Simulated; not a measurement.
**Nudged elastic band run: F3H3SSi**

Input:

```yaml
crystal:
  periodic: [false, false, false]
  atoms:
    - { symbol: Si, position_ang: [-0.71225, -0.694755, -0.32287] }
    - { symbol: S, position_ang: [0.568779, -1.298659, 1.223159] }
    - { symbol: F, position_ang: [-0.041668, -0.781418, -1.782828] }
    - { symbol: F, position_ang: [-1.044401, 0.901946, -0.15133] }
    - { symbol: H, position_ang: [-1.981705, -1.442931, -0.316055] }
    - { symbol: H, position_ang: [0.473833, 1.789423, 0.098507] }
    - { symbol: F, position_ang: [1.396808, 1.720855, 0.209746] }
    - { symbol: H, position_ang: [1.340606, -0.194362, 1.041671] }
magnetization:
  spin_polarized: true
basis:
  gaussian: { orbitals: def2-SVP }
hamiltonian:
  xc: pbe0
  dispersion: d4
neb:
  order_check: false
  images: 7
  f_tol: 0.05
  max_iterations: 60
  final_atoms:
    - { symbol: Si, position_ang: [-0.96651297, 0.17048718, -0.73239905] }
    - { symbol: S, position_ang: [1.27907457, -0.68198624, 1.74056616] }
    - { symbol: F, position_ang: [0.22631128, -0.6477867, -1.42434543] }
    - { symbol: F, position_ang: [-1.96353045, 0.60142934, -1.91100515] }
    - { symbol: H, position_ang: [-1.69333128, -0.61238795, 0.26595139] }
    - { symbol: H, position_ang: [1.50404387, 0.63801603, 1.57568462] }
    - { symbol: F, position_ang: [-0.35434073, 1.52861559, -0.13857313] }
    - { symbol: H, position_ang: [1.9682877, -0.99628825, 0.62412059] }
  initial_path:
    images:
      - { positions_ang: [[-0.71225, -0.694755, -0.32287], [0.568779, -1.298659, 1.223159], [-0.041668, -0.781418, -1.782828], [-1.044401, 0.901946, -0.15133], [-1.981705, -1.442931, -0.316055], [0.473833, 1.789423, 0.098507], [1.396808, 1.720855, 0.209746], [1.340606, -0.194362, 1.041671]] }
      - { positions_ang: [[-0.71443622, -0.55311711, -0.35132341], [0.60515287, -1.09503713, 1.31946081], [0.01049566, -0.70864777, -1.76284055], [-1.23444219, 0.92892607, -0.27920959], [-1.86794876, -1.4044287, -0.27901043], [0.60710122, 1.60374449, 0.25621238], [1.17334401, 1.65244651, 0.08608074], [1.4207354, -0.42378736, 1.01063005]] }
      - { positions_ang: [[-0.71662244, -0.41147921, -0.37977682], [0.64152674, -0.89141526, 1.41576262], [0.06265932, -0.63587755, -1.7428531], [-1.42448338, 0.95590615, -0.40708917], [-1.75419252, -1.3659264, -0.24196586], [0.74036944, 1.41806597, 0.41391775], [0.94988003, 1.58403803, -0.03758452], [1.50086481, -0.65321273, 0.9795891]] }
      - { positions_ang: [[-0.71880865, -0.26984132, -0.40823023], [0.67790061, -0.68779339, 1.51206443], [0.11482298, -0.56310732, -1.72286564], [-1.61452457, 0.98288622, -0.53496876], [-1.64043628, -1.3274241, -0.2049213], [0.87363765, 1.23238746, 0.57162313], [0.72641604, 1.51562954, -0.16124978], [1.58099421, -0.88263809, 0.94854815]] }
      - { positions_ang: [[-0.72099487, -0.12820343, -0.43668364], [0.71427448, -0.48417151, 1.60836624], [0.16698664, -0.4903371, -1.70287819], [-1.80456576, 1.0098663, -0.66284834], [-1.52668004, -1.2889218, -0.16787673], [1.00690587, 1.04670895, 0.7293285], [0.50295206, 1.44722106, -0.28491504], [1.66112362, -1.11206346, 0.91750719]] }
      - { positions_ang: [[-0.7823744, -0.05353078, -0.51061249], [0.8554745, -0.5336252, 1.64141622], [0.1818178, -0.5296995, -1.633245], [-1.84430693, 0.90775706, -0.97488754], [-1.56834285, -1.11978834, -0.0594197], [1.13119037, 0.94453572, 0.94091753], [0.28862886, 1.46756969, -0.24832956], [1.73791464, -1.08311966, 0.84416054]] }
      - { positions_ang: [[-0.84375392, 0.02114188, -0.58454134], [0.99667452, -0.58307888, 1.6744662], [0.19664896, -0.5690619, -1.56361181], [-1.8840481, 0.80564782, -1.28692674], [-1.61000566, -0.95065488, 0.04903733], [1.25547487, 0.84236249, 1.15250656], [0.07430567, 1.48791832, -0.21174408], [1.81470566, -1.05417586, 0.77081389]] }
      - { positions_ang: [[-0.90513344, 0.09581453, -0.6584702], [1.13787455, -0.63253256, 1.70751618], [0.21148012, -0.6084243, -1.49397862], [-1.92378927, 0.70353858, -1.59896595], [-1.65166847, -0.78152141, 0.15749436], [1.37975937, 0.74018926, 1.36409559], [-0.14001753, 1.50826696, -0.17515861], [1.89149668, -1.02523206, 0.69746724]] }
      - { positions_ang: [[-0.96651297, 0.17048718, -0.73239905], [1.27907457, -0.68198624, 1.74056616], [0.22631128, -0.6477867, -1.42434543], [-1.96353045, 0.60142934, -1.91100515], [-1.69333128, -0.61238795, 0.26595139], [1.50404387, 0.63801603, 1.57568462], [-0.35434073, 1.52861559, -0.13857313], [1.9682877, -0.99628825, 0.62412059]] }
```

Command:

```bash
$ dft run input.yaml --threads 2 --pin off --max-ram 3072MiB --backend cpu --events-out ev --progress --plain --runs-dir out
```

Output, in part (warnings, iteration lines, the closing report on the highest movable image, with atoms numbered from 0):

```
NEB end point (image 0): max|allowed force component| = 2.009e-2 eV/Å (the criterion of neb.relax_end_points is 1.000e-2)
NEB end point (image 8): max|allowed force component| = 2.304e-2 eV/Å (the criterion of neb.relax_end_points is 1.000e-2)
NEB iter   1: max|band force component| = 1.133e2 eV/Å  barrier→ = 20.0451 eV  barrier← = 20.6856 eV  Δτ_max = 0.2000 Å  (242 SCF iters)
NEB iter   2: max|band force component| = 5.697e1 eV/Å  barrier→ = 9.0947 eV  barrier← = 9.7353 eV  Δτ_max = 0.2000 Å  (217 SCF iters)
NEB iter   3: max|band force component| = 2.870e1 eV/Å  barrier→ = 3.5952 eV  barrier← = 4.2358 eV  Δτ_max = 0.1952 Å  (216 SCF iters)
NEB iter   4: max|band force component| = 1.469e1 eV/Å  barrier→ = 1.3271 eV  barrier← = 1.9676 eV  Δτ_max = 0.1983 Å  (211 SCF iters)
NEB iter   5: max|band force component| = 6.417e0 eV/Å  barrier→ = 0.7709 eV  barrier← = 1.4115 eV  Δτ_max = 0.2000 Å  (211 SCF iters)
NEB iter   6: max|band force component| = 2.496e0 eV/Å  barrier→ = 0.8283 eV  barrier← = 1.4689 eV  Δτ_max = 0.1740 Å  (211 SCF iters)
NEB iter   7: max|band force component| = 8.471e-1 eV/Å  barrier→ = 0.9739 eV  barrier← = 1.6144 eV  Δτ_max = 0.1923 Å  (209 SCF iters)
NEB iter   8: max|band force component| = 3.142e0 eV/Å  barrier→ = 0.9734 eV  barrier← = 1.6140 eV  Δτ_max = 0.1021 Å  (218 SCF iters)
NEB iter   9: max|band force component| = 2.259e0 eV/Å  barrier→ = 0.8269 eV  barrier← = 1.4675 eV  Δτ_max = 0.1006 Å  (204 SCF iters)
NEB iter  10: max|band force component| = 1.195e0 eV/Å  barrier→ = 0.9423 eV  barrier← = 1.5828 eV  Δτ_max = 0.1005 Å  (207 SCF iters)
NEB iter  11: max|band force component| = 3.339e-1 eV/Å  barrier→ = 0.9941 eV  barrier← = 1.6346 eV  CI = image 4  Δτ_max = 0.2000 Å  (204 SCF iters)
NEB iter  12: max|band force component| = 5.814e-1 eV/Å  barrier→ = 1.0721 eV  barrier← = 1.7127 eV  CI = image 4  Δτ_max = 0.1003 Å  (201 SCF iters)
NEB iter  13: max|band force component| = 3.303e-1 eV/Å  barrier→ = 1.0512 eV  barrier← = 1.6917 eV  CI = image 4  Δτ_max = 0.0802 Å  (196 SCF iters)
NEB iter  14: max|band force component| = 1.446e-1 eV/Å  barrier→ = 1.0456 eV  barrier← = 1.6862 eV  CI = image 4  Δτ_max = 0.0628 Å  (195 SCF iters)
NEB iter  15: max|band force component| = 1.730e-1 eV/Å  barrier→ = 1.0438 eV  barrier← = 1.6844 eV  CI = image 4  Δτ_max = 0.0277 Å  (197 SCF iters)
NEB iter  16: max|band force component| = 4.757e-2 eV/Å  barrier→ = 1.0420 eV  barrier← = 1.6826 eV  CI = image 4  Δτ_max = 0.0153 Å  (190 SCF iters)
NEB iter  17: max|band force component| = 4.168e-2 eV/Å  barrier→ = 1.0411 eV  barrier← = 1.6817 eV  CI = image 4  Δτ_max = 0.0146 Å  (31 SCF iters)
NEB iter  18: max|band force component| = 7.397e-2 eV/Å  barrier→ = 1.0404 eV  barrier← = 1.6809 eV  CI = image 4  Δτ_max = 0.0316 Å  (31 SCF iters)
NEB iter  19: max|band force component| = 3.847e-2 eV/Å  barrier→ = 1.0394 eV  barrier← = 1.6800 eV  CI = image 4  Δτ_max = 0.0179 Å  (190 SCF iters)
NEB iter  20: max|band force component| = 8.009e-2 eV/Å  barrier→ = 1.0385 eV  barrier← = 1.6790 eV  CI = image 4  Δτ_max = 0.0317 Å  (30 SCF iters)
NEB iter  21: max|band force component| = 4.757e-2 eV/Å  barrier→ = 1.0376 eV  barrier← = 1.6781 eV  CI = image 4  Δτ_max = 0.0204 Å  (198 SCF iters)
NEB iter  22: max|band force component| = 8.294e-2 eV/Å  barrier→ = 1.0366 eV  barrier← = 1.6772 eV  CI = image 4  Δτ_max = 0.0316 Å  (30 SCF iters)
NEB iter  23: max|band force component| = 8.871e-2 eV/Å  barrier→ = 1.0358 eV  barrier← = 1.6764 eV  CI = image 4  Δτ_max = 0.0315 Å  (196 SCF iters)
NEB iter  24: max|band force component| = 8.866e-2 eV/Å  barrier→ = 1.0351 eV  barrier← = 1.6757 eV  CI = image 4  Δτ_max = 0.0628 Å  (194 SCF iters)
NEB iter  25: max|band force component| = 9.049e-2 eV/Å  barrier→ = 1.0345 eV  barrier← = 1.6750 eV  CI = image 4  Δτ_max = 0.0629 Å  (193 SCF iters)
NEB iter  26: max|band force component| = 1.004e-1 eV/Å  barrier→ = 1.0340 eV  barrier← = 1.6745 eV  CI = image 4  Δτ_max = 0.0315 Å  (193 SCF iters)
NEB iter  27: max|band force component| = 9.220e-2 eV/Å  barrier→ = 1.0336 eV  barrier← = 1.6741 eV  CI = image 4  Δτ_max = 0.0315 Å  (188 SCF iters)
NEB iter  28: max|band force component| = 7.768e-2 eV/Å  barrier→ = 1.0333 eV  barrier← = 1.6738 eV  CI = image 4  Δτ_max = 0.0315 Å  (185 SCF iters)
NEB iter  29: max|band force component| = 5.360e-2 eV/Å  barrier→ = 1.0330 eV  barrier← = 1.6736 eV  CI = image 4  Δτ_max = 0.0315 Å  (188 SCF iters)
NEB iter  30: max|band force component| = 3.374e-2 eV/Å  barrier→ = 1.0328 eV  barrier← = 1.6734 eV  CI = image 4  Δτ_max = 0.0000 Å  (399 SCF iters)
Total energy: -26888.55117139 eV, -988.1360298340 hartree
Atom 0 at    -0.620003    -0.063680    -0.426736 Å, force    -0.011801     0.001739     0.004064 eV/Å
Atom 1 at     0.662575    -0.336344     1.581185 Å, force    -0.005721     0.001994    -0.001889 eV/Å
Atom 2 at     0.179511    -0.479102    -1.767490 Å, force     0.004008    -0.000217    -0.000862 eV/Å
Atom 3 at    -1.831748     0.998497    -0.523518 Å, force    -0.000365    -0.002677     0.007711 eV/Å
Atom 4 at    -1.395834    -1.301479    -0.175555 Å, force     0.002498    -0.003495    -0.003454 eV/Å
Atom 5 at     0.969071     0.927639     0.684748 Å, force    -0.002755     0.002029    -0.000162 eV/Å
Atom 6 at     0.512714     1.409992    -0.306155 Å, force     0.013141     0.000933    -0.005246 eV/Å
Atom 7 at     1.523717    -1.155424     0.933523 Å, force     0.000996    -0.000306    -0.000163 eV/Å
Dipole moment:     0.366764    -0.251738     0.367456 e Å
```

It converged. The band force fell under the threshold earlier too, but the program's further tests of the path sent the band on. A vibrational analysis at the climbing image gives one clearly imaginary mode, 730i cm⁻¹: a first-order saddle point. The orbitals were unrestricted but ended closed-shell.

Final band (atoms are numbered from 1 in the order of the input):

```tsv
image	path coordinate (Å)	energy (kcal/mol)	Si1–S2 (Å)	H6–F7 (Å)	Si1–F7 (Å)
0	0.00	0.0	2.10	0.93	3.25
1	0.84	3.6	2.11	0.92	3.20
2	1.68	5.3	2.14	0.93	3.23
3	2.52	8.8	2.18	0.94	2.58
4	3.35	23.8	2.40	1.19	1.86
5	4.19	3.4	2.96	1.76	1.64
6	5.03	-11.3	3.55	2.12	1.61
7	5.87	-13.7	3.62	2.42	1.61
8	6.71	-14.8	3.45	2.68	1.60
```

Time of the run: 3.6 min on 2 threads of AMD EPYC 9R45 96-Core Processor (Zen 5) (shared host), peak memory 0.31 GiB.
